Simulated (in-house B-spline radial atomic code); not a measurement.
Settings and results of a run for the thorium ion Th⁶⁺. Method: scalar-relativistic (X2C) LC-wPBE, spin-polarised, spherical fractional occupations, exact exchange averaged over the configuration, Fermi nucleus of rms radius 5.7848 fm. Calculated with a radial B-spline atomic code at the basis-set limit.

Command:
```bash
python run_scf.py task.json out
```
Settings (nuclear radius in fm, mass in u):
```
Z                90
configuration    [Xe] 4f14 5d10 6s2 6p4
hamiltonian      x2c
method           lc_wpbe
spin_polarised   True
nucleus          fermi
rms_radius       5.7848
atomic_mass      232.03805
speed_of_light   137.035999084
exact_exchange   averaged over the configuration
```

Output (hartree, bohr):
```
 radial grid: 68 intervals, B-splines of order 8, outer radius 28.6567 bohr

 iter        energy (Eh)    residual
    1      -26439.092657    1.28e+00
    2      -26447.001965    3.00e-01
    3      -26448.341696    8.14e-02
    4      -26448.435436    2.99e-02
    5      -26448.447302    8.57e-03
    6      -26448.448427    1.17e-03
    7      -26448.448443    4.85e-04
    8      -26448.448447    4.31e-05
    9      -26448.448447    2.32e-06
   10      -26448.448447    2.09e-07

 total energy                    -26448.44845
 kinetic                           32035.1386
 electron-nucleus                 -67755.3984
 Hartree                            9735.6420
 exact exchange                      -18.4136
 exchange-correlation               -445.4171

 orbital      occ     eigenvalue          <r>       <r^2>       <1/r>       r_max
 1s up      1.000     -4024.9047    0.0131741 0.000249873     135.412    0.007383
 1s down    1.000     -4024.9012    0.0131741 0.000249873     135.412    0.007383
 2s up      1.000      -748.1904    0.0582297  0.00409004     32.2969     0.04974
 2s down    1.000      -748.1889    0.0582297  0.00409004     32.2968     0.04974
 2p up      3.000      -631.4532     0.054054  0.00359747     24.0525     0.04159
 2p down    3.000      -631.4504    0.0540541  0.00359748     24.0524     0.04159
 3s up      1.000      -189.4877     0.152085   0.0266281     11.4314      0.1414
 3s down    1.000      -189.4856     0.152085    0.026628     11.4313      0.1414
 3p up      3.000      -156.7011      0.15532   0.0281089     9.28075      0.1429
 3p down    3.000      -156.6987      0.15532   0.0281089     9.28072      0.1429
 3d up      5.000      -125.1953     0.142134   0.0236274     8.42788       0.117
 3d down    5.000      -125.1931     0.142134   0.0236274     8.42788       0.117
 4s up      1.000       -49.5543     0.331683    0.124325     4.79559      0.3156
 4s down    1.000       -49.5510     0.331679     0.12432     4.79555      0.3156
 4p up      3.000       -38.7535     0.354973    0.143264     4.03111      0.3348
 4p down    3.000       -38.7499      0.35496    0.143251     4.03118      0.3348
 4d up      5.000       -26.9534     0.370705    0.158291     3.58146      0.3395
 4d down    5.000       -26.9494     0.370676    0.158264     3.58169      0.3395
 5s up      1.000       -12.8692      0.69821    0.544873     2.07544      0.6614
 5s down    1.000       -12.8598     0.698246    0.544857     2.07502      0.6615
 5p up      3.000        -9.5520     0.781888    0.685982      1.7472      0.7309
 5p down    3.000        -9.5430     0.781793    0.685635     1.74683      0.7312
 4f up      7.000       -14.6052       0.3704    0.161143     3.21961      0.2966
 4f down    7.000       -14.6009      0.37035    0.161096     3.21993      0.2966
 5d up      5.000        -5.8079     0.925102    0.970772     1.42875      0.8335
 5d down    5.000        -5.7922     0.921379    0.961969     1.43362      0.8332
 6s up      1.000        -4.0826      1.49293     2.47382    0.898821       1.402
 6s down    1.000        -3.9781      1.48097     2.43716    0.910267       1.391
 6p up      3.000        -3.1381      1.71878     3.28077    0.757842       1.613
 6p down    1.000        -3.0641      1.72168     3.29755    0.758526       1.609

 Slater integrals (Eh)
   F0(6s up,6s up)               0.601414
   F0(6s up,6s down)             0.603764
   F0(6s up,6p up)               0.555998
   G1(6s up,6p up)               0.361053
   F0(6s up,6p down)             0.555543
   F0(6s down,6s down)           0.606159
   F0(6s down,6p up)             0.557670
   F0(6s down,6p down)           0.557217
   G1(6s down,6p down)           0.358699
   F0(6p up,6p up)               0.522419
   F2(6p up,6p up)               0.289309
   F0(6p up,6p down)             0.521967
   F2(6p up,6p down)             0.288483
   F0(6p down,6p down)           0.521517
   F2(6p down,6p down)           0.287664
```

Cost of the run: 6 s on 1 thread of Arm Neoverse N1 (shared host).

One-electron X2C: radii and densities carry no picture-change correction, so inner-shell <1/r> comes out high (for 1s by about 2 % at Z = 33, 5 % at 54, 10 % at 75, 30 % at 118) and <r> low.
